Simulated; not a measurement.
A set of 12 reactions (redistribution), with CCSD(T)/CBS values in kJ/mol:

| reaction | ΔE |
| --- | --- |
| `CBC[SiH2]F` + `OC[BH][AlH2]` → `OCB[SiH2]F` + `CB[CH2][AlH2]` | -13.6 |
| `[F][Ga]([Br])[SnH3]` + `CN(C)[SiH2]S` → `C[N](C)[Ga]([F])[Br]` + `S[SiH2][SnH3]` | 58.0 |
| `CN([SiH3])[SiH2]O` + `CC[SiH](C)F` → `C[SiH2]N(C)[SiH3]` + `CC[SiH](O)F` | -2.6 |
| `[SiH3][GeH]([SiH3])[Cl]` + `[CH3][Ge]([CH3])([F])[F]` → `[CH3][Ge]([F])([F])[SiH3]` + `[CH3][GeH]([SiH3])[Cl]` | 19.5 |
| `C[Si](O)(F)S` + `OB[CH2][AlH2]` → `O[Si](O)(F)S` + `CB[CH2][AlH2]` | 22.3 |
| `C[SiH2][S][Zn][F]` + `CN[SiH](O)O` → `C[SiH2]N[SiH](O)O` + `C[S][Zn][F]` | -5.3 |
| `FB(Cl)[O][InH2]` + `C=C[O][AlH][OH]` → `[OH][AlH][O]B(F)Cl` + `C=C[O][InH2]` | -1.4 |
| `[SiH3][Sn]([SiH3])([Cl])[Cl]` + `O[SiH2]OCF` → `O[SiH2]OC[SiH3]` + `[F][Sn]([SiH3])([Cl])[Cl]` | -49.4 |
| `C[Si](O)(F)S` + `[Li][OH]` → `O[SiH](F)S` + `[Li][O]C` | 108.4 |
| `CB[BH][GaH2]` + `[CH3][GeH2][Cl]` → `C[BH][GeH2][Cl]` + `C[BH][GaH2]` | 9.1 |
| `N[Si](O)(S)Cl` + `[OH][Ga]([SH])[SH]` → `N[Si](O)(S)S` + `[OH][Ga]([SH])[Cl]` | 14.0 |
| `CB[BH][GaH2]` + `C#CC[SiH2]C` → `C#CBBC` + `C[SiH2][CH2][GaH2]` | -69.1 |

Gas-phase electronic energies from the program, PBE0-D4/def2-TZVP geometries. CCSD(T)/CBS is the MP2 limit (def2-TZVPP, def2-QZVPP) plus CCSD(T) − MP2 in def2-TZVPP, frozen cores. DFT in def2-TZVPP. B3LYP here is the variant with VWN-RPA as its local correlation; programs differ in this. Elements past krypton have def2 core potentials. For Br, Ga, Ge, In, Li, Sn outer-core shells are correlated without core-valence functions, which leaves a few kJ/mol of doubt a bond. Scalar relativity is left out up to krypton. One conformer a species, not always the lowest. Close contacts that the SMILES don't draw, and that count in the energies: H···B 1.47 Å in `OCB[SiH2]F`.

**Question.** Give the mean, mean absolute and largest difference (level minus CCSD(T)/CBS, kJ/mol) for: PBE-D4, r2SCAN-D4, PBE0-D4, ωB97M-V, B2PLYP, PBE, r2SCAN, PBE0, B3LYP, HF/def2-TZVPP, SCS-MP2/def2-TZVPP, CCSD/def2-TZVPP, HF/def2-QZVPP, MP2/def2-QZVPP. (Best estimate.)

**Answer.** Computed: 
```json
{"level": "PBE-D4", "mean": "1.1", "mean absolute": "7.5", "largest": "-18.1"}
{"level": "r2SCAN-D4", "mean": "0.2", "mean absolute": "4.3", "largest": "-13.0"}
{"level": "PBE0-D4", "mean": "2.0", "mean absolute": "5.6", "largest": "16.2"}
{"level": "ωB97M-V", "mean": "1.0", "mean absolute": "2.7", "largest": "10.6"}
{"level": "B2PLYP", "mean": "-0.3", "mean absolute": "2.8", "largest": "-10.2"}
{"level": "PBE", "mean": "0.8", "mean absolute": "7.6", "largest": "-17.8"}
{"level": "r2SCAN", "mean": "0.1", "mean absolute": "4.3", "largest": "-13.0"}
{"level": "PBE0", "mean": "1.7", "mean absolute": "5.7", "largest": "15.3"}
{"level": "B3LYP", "mean": "0.3", "mean absolute": "4.7", "largest": "-16.5"}
{"level": "HF/def2-TZVPP", "mean": "1.5", "mean absolute": "7.9", "largest": "33.3"}
{"level": "SCS-MP2/def2-TZVPP", "mean": "-0.8", "mean absolute": "2.2", "largest": "-7.3"}
{"level": "CCSD/def2-TZVPP", "mean": "0.7", "mean absolute": "2.6", "largest": "7.8"}
{"level": "HF/def2-QZVPP", "mean": "0.8", "mean absolute": "7.7", "largest": "33.6"}
{"level": "MP2/def2-QZVPP", "mean": "-0.6", "mean absolute": "1.7", "largest": "-5.0"}
```

The largest T1 diagnostic in the set is 0.017, for `C=C[O][InH2]` (customary mark 0.02).

CCSD(T)/CBS is a level of theory with its own doubt, and the functionals carry their triple-zeta basis error, so these figures describe this set and don't rank the functionals.

Wall-clock times of runs on species here (3 to 16 atoms): PBE-D4/def2-TZVPP single point (45 runs), 0.71 to 14 s each on 2 to 4 threads, plus one NVIDIA H100 GPU for 4 of the runs; r2SCAN-D4/def2-TZVPP single point (45 runs), 1.4 to 11 s each on 2 to 4 threads, plus one NVIDIA H100 GPU for 4 of the runs; wB97M-V/def2-TZVPP single point (45 runs), 1.4 to 32 s each on 2 to 4 threads, plus one NVIDIA H100 GPU for 4 of the runs; CCSD(T)/def2-QZVPP single point (5 runs), 3.2 to 78 s each on 2 threads, plus one NVIDIA H100 GPU for 3 of the runs; PBE0-D4/def2-TZVP relaxation (45 runs), 2.3 s to 2.8 min each on 2 to 4 threads, plus one NVIDIA H100 GPU for 6 of the runs; PBE0-D4/def2-TZVP vibrational analysis (34 runs), 5.5 s to 7.4 min each on 2 to 4 threads, plus one NVIDIA H100 GPU for 3 of the runs. They ran on various AMD EPYC, Arm Neoverse and Intel Xeon processors (where recorded). Some hosts and some GPUs were shared, and the program was a development build.
